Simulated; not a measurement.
All-electron atom: Re2+ in [Xe] 4f14 5d5 (the NIST ground configuration).

Method: scalar-relativistic Kohn-Sham, r2SCAN, spin-unpolarised, spherical densities, finite nucleus; meta-GGA in the generalised Kohn-Sham scheme; Fermi nuclear charge, rms radius 5.3698 fm; computed with a radial shooting solver on a logarithmic mesh with Libxc functionals.

Energy parts (hartree):
part                       energy
total                 -16690.3093
kinetic                18438.2341
electron-nucleus      -41266.5058
Hartree                 6468.4615
exchange-correlation    -330.4991

Orbitals (lengths in bohr, moments of r in powers of bohr; r(max) is where P^2 peaks; r(90%) holds 90 % of the orbital's charge):
orbital	occ.	eigenvalue (hartree)	r(max)	r(90%)
1s	2	-2636.679	0.01124	0.0329
2s	2	-458.6308	0.06450	0.118
2p	6	-400.2563	0.05303	0.111
3s	2	-107.0238	0.1818	0.289
3p	6	-89.72965	0.1802	0.296
3d	10	-70.08013	0.1470	0.278
4s	2	-23.03233	0.4127	0.632
4p	6	-17.33481	0.4329	0.680
4d	10	-10.14661	0.4434	0.748
4f	14	-2.18296	0.4180	0.954
5s	2	-3.81190	0.9390	1.49
5p	6	-2.38693	1.061	1.76
5d	5	-0.78405	1.396	2.73
6s	0	-0.71682	2.410	3.91
6p	0	-0.46778	3.041	4.97

The highest occupied level is 5d at -21.335 eV. For comparison, the ionisation energy in NIST's Atomic Spectra Database is 27 eV (theoretical). In exact Kohn-Sham theory the highest level is minus the ionisation energy, but local and semilocal functionals leave it too shallow, through self-interaction and a potential that decays too fast; potentials with the right tail come closer. The density falls to 0.001 e/bohr^3 at r = 3.69 bohr.

Beside tabulated values, note that spin-unpolarised runs miss the spin-polarisation part of the exchange energy of open shells.

Time and hardware: the calculation behind this took 0.14 s (wall time) on one thread (processor not recorded).
